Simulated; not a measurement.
`B/N=C(/O)[SiH3]` → `BN=CO` + `[SiH2]` at 400 K and 1 bar (silylene formation by 1,1-elimination).

Computed with an electronic-structure code on PBE0-D4/def2-TZVP structures; ΔE is electronic, products minus reactants. CCSD(T)/CBS is the MP2 limit (def2-TZVPP, def2-QZVPP) plus CCSD(T) − MP2 in def2-TZVPP, frozen cores. This one scheme is used for every species. One conformer a species, not always the lowest.

```tsv
species	CCSD(T)/CBS energy (Eh)	H − E (kJ/mol)	S (J/(mol·K))
`B/N=C(/O)[SiH3]`	-485.40570	223.1	383.0
`BN=CO`	-195.12883	174.3	310.6
`[SiH2]`	-290.19011	44.2	218.1
```

H − E and S are ideal-gas, rigid-rotor, harmonic terms from PBE0-D4/def2-TZVP, for one conformer and one mirror image of each species. 1 Eh = 2625.50 kJ/mol, R = 8.31446 J/(mol·K).

Question: By hand: ΔE, ΔH, ΔS and ΔG.

Answer: ΔE = (-195.12883) + (-290.19011) − (-485.40570) = 0.08676 Eh = 227.8 kJ/mol. Δ(H − E) = 174.3 + 44.2 − 223.1 = -4.6, so ΔH = 223.2 kJ/mol. ΔS = 310.6 + 218.1 − 383.0 = 145.7 J/(mol·K). ΔG = 223.2 − 400 × (145.7)/1000 = 164.9 kJ/mol.

Question: By hand: the equilibrium constant, and the temperature at which ΔG would vanish if ΔH and ΔS stayed fixed.

Answer: log₁₀ K = −ΔG/(RT ln 10) = -21.5. ΔG = 0 at ΔH/ΔS = 1532 K.

The number of gas molecules changes by +1, which sets the sign of ΔS. A doubt of 5 kJ/mol in ΔE shifts log₁₀ K by 0.7 here. Other conformers and mirror images would add mixing entropy, several J/(mol·K) or more a flexible species. These are equilibria of isolated gas molecules and say nothing of rates. Largest T1 diagnostic: 0.015 (customary marks: 0.02 for closed shells, 0.045 for open ones).

Wall times of runs on species here (3 to 11 atoms): CCSD(T)/def2-QZVPP single point, 2.1 s on 2 threads; MP2/def2-QZVPP single point (2 runs), 22 to 26 s each on 2 to 4 threads; PBE0-D4/def2-TZVP relaxation (3 runs), 1.3 to 47 s each on 2 to 4 threads; PBE0-D4/def2-TZVP vibrational analysis (3 runs), 0.9 s to 2.2 min each on 2 to 4 threads. They ran on Arm Neoverse N1 or Arm Neoverse V2 (where recorded). Some hosts were shared, so the times are rough. The program was a development build.
